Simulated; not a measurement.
All-electron atom: Fm47+ in [Kr] 4d10 4f7 (the NIST ground configuration). Calculated with a radial shooting solver on a logarithmic mesh with Libxc functionals: scalar-relativistic Kohn-Sham, PBEsol, spin-polarised, spherical densities, finite nucleus; open shells are filled with parallel spins first (spin-orbit coupling, left out, can overturn this in heavy ions); Fermi nuclear charge, rms radius 5.89 fm (estimated from 0.836 A^(1/3) + 0.57 fm).

Unscreened Slater integrals over Kohn-Sham orbitals (cm^-1). They are taken over the spin-up orbitals.

| integral | value |
|---|---|
| F0(4f,4f) | 726530 |
| F2(4f,4f) | 388810 |
| F4(4f,4f) | 254780 |
| F6(4f,4f) | 186770 |
| F0(4f,4d) | 690420 |
| F2(4f,4d) | 343710 |
| F4(4f,4d) | 223090 |
| G1(4f,4d) | 349730 |
| G3(4f,4d) | 242290 |
| G5(4f,4d) | 178330 |
| F0(4f,4p) | 693900 |
| F2(4f,4p) | 350210 |
| G2(4f,4p) | 277280 |
| G4(4f,4p) | 203770 |
| F0(4f,4s) | 722310 |
| G3(4f,4s) | 260030 |
| F0(4d,4d) | 670980 |
| F2(4d,4d) | 341600 |
| F4(4d,4d) | 232300 |
| F0(4d,4p) | 673310 |
| F2(4d,4p) | 344500 |
| G1(4d,4p) | 430430 |
| G3(4d,4p) | 274890 |
| F0(4d,4s) | 696720 |
| G2(4d,4s) | 345900 |
| F0(4p,4p) | 677490 |
| F2(4p,4p) | 352060 |
| F0(4p,4s) | 700750 |
| G1(4p,4s) | 464670 |
| F0(4s,4s) | 727890 |

Derived for the open shells (J is the average intra-shell exchange parameter used in DFT+U). 4f: F4/F2 = 0.655, F6/F2 = 0.480, J = (286 F2 + 195 F4 + 250 F6)/6435 = 32260 cm^-1.

Run time: the calculation behind this took 0.21 s on one thread (processor not recorded).
